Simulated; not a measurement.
## Reading a saddle point

A first-order saddle point of C$_{2}$H$_{8}$BF, closed shell, PBE0-D4/def2-TZVP, with one imaginary mode of 1100i cm⁻¹:

B1  (-0.003, 0.513, 1.301)
C2  (0.166, -0.587, 0.009)
C3  (-0.466, -0.248, -1.336)
H4  (-1.027, 1.118, 1.208)
H5  (0.348, 0.054, 2.345)
H6  (1.004, 0.546, 0.261)
F7  (1.223, 1.511, 0.806)
H8  (1.106, -1.144, -0.110)
H9  (-0.458, -1.298, 0.566)
H10  (-1.434, 0.234, -1.192)
H11  (0.157, 0.441, -1.913)
H12  (-0.616, -1.141, -1.945)
(Å)

Program: an electronic-structure code. Basis: def2-TZVPP and def2-QZVPP. Cores are frozen in the correlated methods. Extrapolation: Hartree–Fock as exp(−7.88 √X), correlation as X^−2.97.

(1) Which contacts change along the imaginary mode, and what lies on either side? (Judge from chemistry; the calculation decides.)

(2) Which side is lower, and how far does the saddle lie above each? (Judge from chemistry; the value comes from the calculation.)

The T1 diagnostic stays at or below 0.011.

Answers

(1) By the calculation: The step is C₂H₇B ([BH2][CH2][CH3]) + HF → BH₂F ([BH2][F]) + C₂H₆ (CC), with the molecules in contact on both sides. Shortening one way: B1–F7, C2–H6; lengthening the same way: B1–C2, H6–F7.
| pair | one side (Å) | saddle (Å) | other side (Å) |
| --- | --- | --- | --- |
| B1–F7 | 2.32 | 1.66 | 1.32 |
| C2–H6 | 3.47 | 1.43 | 1.09 |
| B1–C2 | 1.55 | 1.70 | 3.21 |
| H6–F7 | 0.92 | 1.13 | 3.07 |

(2) Computed: The side with B1–F7, C2–H6 short is lower by 32.87 kcal/mol; the saddle lies 52.64 kcal/mol above it and 19.77 kcal/mol above the other (CCSD(T) at an estimated basis limit (MP2 extrapolated from triple and quadruple zeta, plus CCSD(T) − MP2 in triple zeta); electronic energies).

Labels in which every atom is bracketed show which atoms are joined, not bond orders.

For scale, one of the runs: CCSD(T)/def2-TZVPP, 236 basis functions (an equivalent command: `dft run in.yaml --threads 4`). The run took 110 s on 4 CPU threads (shared host), with 4.6 GiB of host memory at its peak.
